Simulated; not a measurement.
All values below come from frozen-core CCSD(T)/cc-pVTZ // PBE0-D4/def2-SVP.

Input:
```yaml
crystal:
  periodic: [false, false, false]
  atoms:
    - { symbol: N, position_ang: [2.795779, 0.256167, 0.169842] }
    - { symbol: C, position_ang: [2.020613, -0.402644, -0.647516] }
    - { symbol: C, position_ang: [0.597659, -0.231106, -0.345594] }
    - { symbol: C, position_ang: [-0.248244, -1.352448, -0.396176] }
    - { symbol: C, position_ang: [-1.601802, -1.233807, -0.102185] }
    - { symbol: C, position_ang: [-2.150853, 0.016612, 0.190081] }
    - { symbol: C, position_ang: [-1.333074, 1.145709, 0.201562] }
    - { symbol: C, position_ang: [0.031674, 1.023234, -0.047199] }
    - { symbol: H, position_ang: [2.462123, 0.803272, 0.976743] }
    - { symbol: H, position_ang: [3.803227, 0.253898, 0.039324] }
    - { symbol: H, position_ang: [0.184481, -2.318315, -0.667157] }
    - { symbol: H, position_ang: [-2.242174, -2.119178, -0.123463] }
    - { symbol: H, position_ang: [-3.220388, 0.112419, 0.392259] }
    - { symbol: H, position_ang: [-1.762276, 2.129529, 0.408473] }
    - { symbol: H, position_ang: [0.663255, 1.916656, -0.048991] }
basis:
  gaussian: { orbitals: cc-pVTZ }
correlation:
  method: ccsd_t
```

Output:

```
WARN dft: RAYON_NUM_THREADS=6 ignored (pool sized by the plan → 6); use --threads N
Functional definition: HF
1958 factors; integrals over basis functions are off by at most 1.2e-3 eV
mean field evaluation 1: about -8801.4937 eV, gradient 4.0e1 eV
mean field evaluation 2: about -8802.0059 eV, gradient 4.0e1 eV
mean field evaluation 4: about -8806.7574 eV, gradient 5.2e0 eV
mean field evaluation 8: about -8806.8440 eV, gradient 3.5e-1 eV
mean field evaluation 16: about -8801.4930 eV, gradient 4.0e1 eV
mean field evaluation 32: about -8796.4944 eV, gradient 3.2e1 eV
mean field -8806.84481284 eV, -323.6455773781 hartree, gradient 4.4e-6 eV, S^2 0.000000; 1 other end points of the search recorded, 0 dependent functions left out; unrestricted orbitals would lower it
8 core orbitals not correlated
reference -8806.84481284 eV, -323.6455773781 hartree; 20, 20 occupied and 310, 310 virtual orbitals, 1958 factors
second order -35.24830683 eV of doubles, -0.00000000 eV of singles
cycle   1  -34.93106653 eV  change    3.2e-1 eV  update   1.4e-1
cycle   2  -35.90155324 eV  change   -9.7e-1 eV  update   4.6e-2
cycle   3  -36.11491122 eV  change   -2.1e-1 eV  update   2.2e-2
cycle   4  -36.09878794 eV  change    1.6e-2 eV  update   6.9e-3
cycle   5  -36.09753386 eV  change    1.3e-3 eV  update   3.9e-3
cycle   6  -36.09955857 eV  change   -2.0e-3 eV  update   1.5e-3
cycle   7  -36.09862149 eV  change    9.4e-4 eV  update   8.5e-4
cycle   8  -36.09838405 eV  change    2.4e-4 eV  update   4.2e-4
cycle   9  -36.09860762 eV  change   -2.2e-4 eV  update   2.2e-4
cycle  10  -36.09854054 eV  change    6.7e-5 eV  update   1.1e-4
cycle  11  -36.09855090 eV  change   -1.0e-5 eV  update   5.4e-5
cycle  12  -36.09859594 eV  change   -4.5e-5 eV  update   2.1e-5
cycle  13  -36.09861522 eV  change   -1.9e-5 eV  update   8.2e-6
perturbative correction -1.92955637 eV, -0.0709098887 hartree
Total energy: -8844.87298443 eV, -325.0430869075 hartree
```

Cost: very roughly 60 core-minutes.
